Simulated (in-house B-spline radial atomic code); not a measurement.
# Th²⁺: [Rn] 5f1 6d1

Method: Dirac-Kohn-Sham BP86, spherical fractional occupations, Fermi nucleus of rms radius 5.7848 fm. Calculated with a radial B-spline atomic code at the basis-set limit.

Effective charges: Z_r = [3n² - l(l+1)]/(2<r>) from the radius, Z_e = n√(-2ε) from the energy, and Slater's rules. Values are occupation-weighted means over j. An effective charge above Z reflects the relativistic contraction of the inner shells.

```json
{"shell": "1s", "electrons": "2", "ε (eV)": "-109680", "<r> (bohr)": "0.01411", "Z_r": "106.33", "Z_e": "89.79", "Slater": "89.70"}
{"shell": "2s", "electrons": "2", "ε (eV)": "-20326", "<r> (bohr)": "0.05847", "Z_r": "102.61", "Z_e": "77.30", "Slater": "85.85"}
{"shell": "2p", "electrons": "6", "ε (eV)": "-17316", "<r> (bohr)": "0.05409", "Z_r": "92.44", "Z_e": "71.35", "Slater": "85.85"}
{"shell": "3s", "electrons": "2", "ε (eV)": "-5099.5", "<r> (bohr)": "0.1521", "Z_r": "88.75", "Z_e": "58.08", "Slater": "78.75"}
{"shell": "3p", "electrons": "6", "ε (eV)": "-4243.4", "<r> (bohr)": "0.155", "Z_r": "80.65", "Z_e": "52.98", "Slater": "78.75"}
{"shell": "3d", "electrons": "10", "ε (eV)": "-3347.3", "<r> (bohr)": "0.1422", "Z_r": "73.84", "Z_e": "47.06", "Slater": "68.85"}
{"shell": "4s", "electrons": "2", "ε (eV)": "-1288", "<r> (bohr)": "0.3316", "Z_r": "72.37", "Z_e": "38.92", "Slater": "62.25"}
{"shell": "4p", "electrons": "6", "ε (eV)": "-1003.6", "<r> (bohr)": "0.3543", "Z_r": "64.91", "Z_e": "34.35", "Slater": "62.25"}
{"shell": "4d", "electrons": "10", "ε (eV)": "-672.59", "<r> (bohr)": "0.3709", "Z_r": "56.62", "Z_e": "28.12", "Slater": "50.85"}
{"shell": "4f", "electrons": "14", "ε (eV)": "-336.13", "<r> (bohr)": "0.3708", "Z_r": "48.54", "Z_e": "19.88", "Slater": "39.45"}
{"shell": "5s", "electrons": "2", "ε (eV)": "-290", "<r> (bohr)": "0.6986", "Z_r": "53.68", "Z_e": "23.08", "Slater": "32.35"}
{"shell": "5p", "electrons": "6", "ε (eV)": "-202.18", "<r> (bohr)": "0.7822", "Z_r": "46.66", "Z_e": "19.27", "Slater": "32.35"}
{"shell": "5d", "electrons": "10", "ε (eV)": "-99.146", "<r> (bohr)": "0.9341", "Z_r": "36.93", "Z_e": "13.50", "Slater": "18.85"}
{"shell": "6s", "electrons": "2", "ε (eV)": "-55.724", "<r> (bohr)": "1.554", "Z_r": "34.75", "Z_e": "12.14", "Slater": "11.40"}
{"shell": "6p", "electrons": "6", "ε (eV)": "-34.611", "<r> (bohr)": "1.891", "Z_r": "28.03", "Z_e": "9.57", "Slater": "11.40"}
{"shell": "6d", "electrons": "1", "ε (eV)": "-13.812", "<r> (bohr)": "2.858", "Z_r": "17.84", "Z_e": "6.05", "Slater": "3.00"}
{"shell": "5f", "electrons": "1", "ε (eV)": "-13.667", "<r> (bohr)": "1.663", "Z_r": "18.94", "Z_e": "5.01", "Slater": "12.00"}
```

The least bound orbital is 5f7/2 at -13.41 eV, while the most diffuse is 6d5/2 (<r> = 2.898 bohr against 1.683 bohr): energy order and size order differ.

Spin-orbit splittings of the orbital energies (j = l + 1/2 above j = l - 1/2 when positive): 2p 3434 eV, 3p 786.4 eV, 3d 161.4 eV, 4p 202.6 eV, 4d 37.48 eV, 4f 9.555 eV, 5p 46.35 eV, 5d 6.783 eV, 6p 7.522 eV, 6d 0.6025 eV, 5f 0.5994 eV.

For the 1s electron the small component carries 12.1 % of the norm, the zero-frequency Breit interaction raises the level by 473.4 eV, self-energy by 320.7 eV, and vacuum polarisation lowers it by 77.43 eV.

Timing: the run behind this took 2.5 s of wall time on one thread (processor not recorded).
